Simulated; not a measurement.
Rb+, configuration [Ar] 3d10 4s1 4p6 4d1 (not the ground configuration). Calculated with a radial shooting solver on a logarithmic mesh with Libxc functionals: Dirac Kohn-Sham, BLYP, spin-unpolarised, spherical densities, point nucleus; open shells are shared between the two j in proportion to 2j + 1.

X-ray form factor f0, the Fourier transform of the density (f0(0) = 36):

sin(theta)/lambda (1/angstrom),f0 (electrons)
0.05,35.309
0.1,33.585
0.15,31.401
0.2,29.137
0.25,27.000
0.3,25.087
0.4,21.937
0.5,19.400
0.6,17.166
0.8,13.265
1,10.278
1.25,7.898
1.5,6.578
2,5.199

The calculation behind this needed 0.13 s of wall time on one thread (processor not recorded).
